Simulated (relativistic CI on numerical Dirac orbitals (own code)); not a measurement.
## Pa52+: sensitivity of the levels to the model

Base calculation: Dirac-Coulomb-Breit CI, KLI orbitals optimised for each configuration, model QED, unscaled Slater integrals.

Configuration list (outside the closed core [Ar] 3d10): 4s²4p⁶4d³, 4s²4p⁶4d²4f, 4s²4p⁵4d⁴, 4s²4p⁵4d³4f, 4s4p⁶4d⁴, 4s4p⁶4d³4f, 4s²4p⁶4d²5s, 4s²4p⁶4d4f5s, 4s²4p⁶4d²5p, 4s²4p⁵4d³5s, 4p⁶4d⁴4f, 4s²4p⁶4d²5f, 4s4p⁶4d²4f5s, 4s²4p⁶4d5s5p, 4s²4p⁶4d²6s, 4s²4p⁶4d²6p, 4s²4p⁶4d²6f, 4s²4p⁶4d²7p, 4s²4p⁶4d4f², 4s²4p⁶4f³, 4s²4p⁵4d4f³, 4s4p⁶4d4f³, 4s²4p⁶4f²5s, 4p⁶4d⁵, 4p⁵4d⁶, 4p⁵4d⁵4f, 4s²4p⁶4d5s², 4s²4p⁶4f5s², 4s²4p⁵4d4f5s², 4s4p⁶4d4f5s². Double excitations out of closed p, d and f shells are left out; levels of such configurations are missing from the list, as are those of other unlisted configurations, and high levels can miss mixing partners. These lack a partner that the ground configuration has and come out too high: 4s²4p⁶4d²5p, 4s²4p⁵4d³5s, 4s²4p⁶4d²5f, 4s²4p⁶4d²6s, 4s²4p⁶4d²6p.

Variants: (1) configuration mixing switched off; (2) only the first 3 configurations. Shifts of the energy above 4s²4p⁶4d³ ⁴F3/2, in cm⁻¹, for the lowest level and the first level of each name with at least 55 % of one term (blank where a level changes its place among those of its configuration and J or its character, or is not in the variant):

| Level | Base | Δ(1) | Δ(2) |
| --- | --- | --- | --- |
| 4s²4p⁶4d³ ⁴F3/2 | 0 | 0 | 0 |
| 4s²4p⁶4d³ ⁴F5/2 | 407745 | +269 | +269 |
| 4s²4p⁶4d³ ⁴P1/2 | 457450 | +1685 | +1685 |
| 4s²4p⁶4d³ ⁴F7/2 | 855321 | +536 | +536 |
| 4s²4p⁶4d³ ²P1/2 | 912045 | +1108 | +1108 |
| 4s²4p⁶4d³ ²H11/2 | 920287 | +2093 | +2093 |
| 4s²4p⁶4d³ ²F7/2 | 957642 | +3562 | +3562 |
| 4s²4p⁶4d³ ²D3/2 | 1050468 | +1205 | +1205 |
| 4s²4p⁶4d²4f ⁴I°9/2 | 2566687 | -28132 | -37147 |

At this charge energies of transitions that change n are usually good to better than 1 %, and those within a shell (Δn = 0) to a few per cent.

Ionisation energy from the two ground configurations alone: base 3040.14 eV. The NIST ASD value (theoretical) is 3040 eV.

LS names give the leading component of a level, which can be under half, so a name can repeat, a term be missing and a line seem to break the LS rules.

Timing: 3 timed runs behind this took 0.27 to 14 s of wall time each, on one thread of Arm Neoverse V2. The hosts were shared, so the times are rough.
